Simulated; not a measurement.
Nb₃C₃. Charge 0, multiplicity 2. Geometry PBE0-D4/def2-SVP.

```csv
atom,x (Å),y (Å),z (Å)
Nb1,1.481,0.172,0.060
Nb2,-0.723,0.167,1.225
Nb3,-0.254,1.675,-1.042
C4,1.178,-1.785,-0.390
C5,-1.747,1.172,-0.026
C6,0.064,-1.402,0.173
```

In the def2 sets Nb takes a core potential; there is no spin–orbit coupling. Another isomer (doublet) lies 0.44 eV lower at PBE0-D4/def2-TZVP; other spin states weren't run for this one.

Problem. Estimate the α-spin orbital energies around the gap (eV) with PBE-D4/def2-SVP, B97M-V/def2-TZVP, PBE0-D4/def2-SVP, PBE0-D4/def2-TZVP, ωB97X-V/def2-TZVP.

Solution. 
| orbital | PBE-D4/def2-SVP | B97M-V/def2-TZVP | PBE0-D4/def2-SVP | PBE0-D4/def2-TZVP | ωB97X-V/def2-TZVP |
| --- | --- | --- | --- | --- | --- |
| HOMO−5 | -6.27 | -6.24 | -7.10 | -7.02 | -8.98 |
| HOMO−4 | -5.62 | -5.75 | -6.56 | -6.48 | -8.52 |
| HOMO−3 | -5.16 | -5.15 | -5.87 | -5.81 | -7.69 |
| HOMO−2 | -4.84 | -4.92 | -5.70 | -5.63 | -7.49 |
| HOMO−1 | -4.57 | -4.55 | -5.31 | -5.26 | -7.12 |
| HOMO | -4.02 | -4.10 | -5.00 | -4.94 | -6.81 |
| LUMO | -3.59 | -3.37 | -2.79 | -2.72 | -0.85 |
| LUMO+1 | -3.07 | -2.87 | -2.16 | -2.10 | -0.32 |
| LUMO+2 | -2.71 | -2.73 | -1.95 | -1.90 | -0.06 |
| LUMO+3 | -2.56 | -2.52 | -1.78 | -1.73 | 0.12 |
| LUMO+4 | -2.54 | -2.46 | -1.75 | -1.70 | 0.20 |
| LUMO+5 | -2.32 | -2.21 | -1.55 | -1.49 | 0.32 |
| β HOMO | -4.51 | -4.46 | -5.22 | -5.16 | -6.92 |
| β LUMO | -3.45 | -3.21 | -2.58 | -2.51 | -0.82 |

Wall time of the runs with 6 atoms in the input: PBE-D4/def2-SVP single point, 5.5 s; PBE0-D4/def2-SVP single point, 15 s; PBE0-D4/def2-TZVP single point, 28 s; B97M-V/def2-TZVP single point, 30 s; wB97X-V/def2-TZVP single point, 95 s. They ran on 4 threads of Arm Neoverse V2. This isn't a like-for-like benchmark. The hosts were shared, so the times are rough. The program was a development build.
